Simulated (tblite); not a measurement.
Compound: C₇H₁₂P₂.
Geometry (GFN2-xTB, Å), atoms numbered from 1 in this order:
```
atom  x, y, z in Å
C1    -0.2110    3.4356    0.1764
C2    -0.5262    2.2892   -0.0051
P3    -1.0596    0.6554   -0.4172
C4    -1.8564    0.2692    1.1743
C5    -2.3681   -0.9318    1.4330
P6    -2.2131   -2.3597    0.3278
C7     0.5650   -0.2168   -0.1113
C8     1.5626    0.0903   -1.2219
C9     2.9003   -0.5965   -0.9765
H10    0.0843    4.4248    0.3746
H11   -1.9595    1.0849    1.8803
H12   -2.8235   -1.1474    2.3940
H13   -3.5449   -2.7552    0.4468
H14   -2.4421   -1.6528   -0.8516
H15    0.9606    0.0906    0.8615
H16    0.3546   -1.2915   -0.0738
H17    1.1511   -0.2388   -2.1796
H18    1.7111    1.1723   -1.2806
H19    3.3374   -0.2583   -0.0391
H20    2.7707   -1.6755   -0.9253
H21    3.5978   -0.3711   -1.7799
```

Level: GFN2-xTB in tblite, geometry and Hessian alike; calculated harmonic values, unscaled, isolated species. Errors from tens to a few hundred cm⁻¹ against measured bands are possible. Modes of hydrogen on phosphorus can be 10 to 20 % off. One conformer, not necessarily the lowest.

Harmonic wavenumbers (cm⁻¹): 44.0, 59.4, 72.5, 86.9, 105.5, 129.8, 154.2, 190.7, 232.5, 233.8, 306.3, 326.6, 364.8, 391.0, 472.4, 640.6, 657.7, 660.1, 673.4, 692.5, 744.5, 755.6, 764.3, 855.4, 859.7, 868.5, 880.9, 945.6, 1015.6, 1081.7, 1105.7, 1113.0, 1130.9, 1211.5, 1212.9, 1254.5, 1269.0, 1338.5, 1415.0, 1435.4, 1491.0, 1502.4, 1504.2, 1600.0, 2193.7, 2252.8, 2321.6, 2921.0, 2935.3, 2958.3, 2973.1, 3003.5, 3020.9, 3029.1, 3032.6, 3038.4, 3365.4.

A = 1316, B = 785.3, C = 533.2 MHz; mass 158.041 u (most abundant isotopes); point group C1, symmetry number 1.

Question: What is the zero-point energy?

Answer: Half the sum of the wavenumbers: 35448 cm⁻¹ = 424.05 kJ/mol.

Question: Give the ideal-gas entropy at 500 K and 1 bar in the rigid-rotor, harmonic-oscillator model (classical rotation).

Answer: Translation 182.74, rotation 135.09, vibration 278.00: S = 595.8 J/(mol K).

Question: And Cp and H(500 K) − H(0)?

Answer: Cp = 276.41 J/(mol K), of which vibrations give 243.15 (their classical limit is 57 R = 473.9); H(500 K) − H(0) = 84.28 kJ/mol without the zero-point energy, 67.65 from vibrations.

Question: Which modes carry the vibrational entropy at 500 K?

Answer: 44.0 cm⁻¹: 25.50; 59.4 cm⁻¹: 23.01; 72.5 cm⁻¹: 21.36; 86.9 cm⁻¹: 19.86; 105.5 cm⁻¹: 18.26; 129.8 cm⁻¹: 16.55 J/(mol K); the other 51 give 153.45 together.

Question: What must be added to the electronic energy to get the Gibbs energy at 500 K and 1 bar?

Answer: ZPE + [H(500 K) − H(0)] − T·S = 424.05 + 84.28 − 297.92 = 210.41 kJ/mol.

Question: Blend soft modes into free rotors: weight 1/[1 + (100 cm⁻¹/ν̃)⁴] for the oscillator and the rest for a rotor with moment μB/(μ + B), μ = h/(8π²ν), B = 10⁻⁴⁴ kg m². What vibrational entropy results?

Answer: 252.82 J/(mol K) in place of 278.00, which changes −T·S at 500 K by +12.59 kJ/mol.

Question: How do the functions run with temperature in this model?

Answer: 
| T (K) | S (J/(mol K)) | Cp (J/(mol K)) | H − H(0) (kJ/mol) | G − H(0) (kJ/mol) | ln q(vib) |
| --- | --- | --- | --- | --- | --- |
| 100 | 321.1 | 101.1 | 6.69 | -25.42 | 2.78 |
| 200 | 406.2 | 149.0 | 19.23 | -62.00 | 6.72 |
| 300 | 475.6 | 196.5 | 36.52 | -106.16 | 10.38 |
| 800 | 743.8 | 352.7 | 179.65 | -415.42 | 26.35 |
| 1000 | 826.4 | 386.5 | 253.74 | -572.63 | 31.87 |

q(vib) and H(0) count from the zero-point level.

Hindered rotation and anharmonicity are outside this model. Other conformers, if any are populated, would add a mixing term that is left out. The structure is chiral; the term R ln 2 for an equal mix with its mirror image is left out.

The GFN2-xTB harmonic vibrations run behind this (21 atoms in its input) took 1.1 s (wall time) on one thread of Arm Neoverse V1. The host was shared, so the time is rough.
